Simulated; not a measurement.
Trial structure: C3H4Si, drawn as [SiH2]=C1C=C1.

```xyz
8

Si     1.6008    -0.0861     0.2126
C     -1.2022     0.6584    -0.5197
C     -1.3585    -0.5206     0.1796
C     -0.0504     0.0027    -0.0067
H      2.4718     0.9634    -0.3366
H      2.1831    -1.2139     0.9548
H     -1.6385     1.4844    -1.0642
H     -2.0061    -1.2882     0.5802
```
Charge 0, spin multiplicity 1.

Task: Where does a relaxation with PBE/def2-TZVP, restricted take it?

Result: After 7 energy evaluations the energy has fallen by 22.73 kJ/mol and the intended bonds are there. The end point (C2v): first-order saddle, 328i cm⁻¹. The lowest imaginary mode moves mainly H6, H5. The symmetry of the start probably held the run here.
Displaced along the imaginary mode, the structure relaxes by a further 10.58 kJ/mol and now the bonds are those of the previous point (now against before: C–Si 1.78 against 1.72 Å; sorted bond angles differing by up to 13°; C–C–C–Si torsions 153° against 180°). The end point (Cs): minimum.

Final geometry:
Distances (Å): Si1–C4 1.783, Si1–H5 1.500, Si1–H6 1.500, C2–C3 1.320, C2–C4 1.442, C2–H7 1.085, C3–C4 1.442, C3–H8 1.085; angles (°): C4–Si1–H5 107.5, C4–Si1–H6 107.5, H5–Si1–H6 110.4, C3–C2–C4 62.8, C3–C2–H7 149.7, C4–C2–H7 147.6, C2–C3–C4 62.8, C2–C3–H8 149.7, C4–C3–H8 147.6, Si1–C4–C2 150.0, Si1–C4–C3 150.0, C2–C4–C3 54.5.

Another start of this set ends 97.0 kJ/mol lower at this level (C#C[SiH]=C; Cs). Bonds are judged by distance (1.2 times the sum of covalent radii, 1.32 for bridging hydrogen, 1.5 where pieces are held stiffly; atoms across a flat four-ring of two O, N, S or halogen bridges, and doubly bridged s-block atoms, are not joined).
